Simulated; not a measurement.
Values are calculated unless marked as measured or tabulated.
Correlation energies from several functionals, in hartree. Species: Yb [Xe] 4f14 6s2; Zr4+ [Kr]; Es63+ [Kr]; As31+ [He]; Ar3+ [Ne] 3s2 3p3. Code: a radial shooting solver on a logarithmic mesh with Libxc functionals. Model: non-relativistic Kohn-Sham, PBE, spin-polarised, spherical densities, point nucleus. Every spin shell is full or empty, so the densities are truly spherical. Functionals are evaluated on that one density, not self-consistently.

functional       Yb     Zr4+    Es63+      As31+      Ar3+
PW92        -7.1096  -3.4742  -4.7476   -0.27207   -1.2300
VWN5        -7.1392  -3.4898  -4.7619   -0.27284   -1.2364
Chachiyo    -7.0276  -3.4277  -4.7219   -0.27083   -1.2056
LYP         -3.7358  -1.8258  -2.0574  -0.049937  -0.62046
OP (B88)    -3.6472  -1.7764  -2.0480  -0.082430  -0.59355
TPSS        -4.1278  -1.8585  -2.1560  -0.049225  -0.57075
SCAN        -4.1972  -1.8430  -2.1806  -0.045483  -0.56431
B95         -5.1153  -2.2742  -3.2285  -0.098975  -0.67747

Timing: 5 timed runs behind this took 0.03 to 0.24 s of wall time each (median 0.11 s), on one thread (processor not recorded).
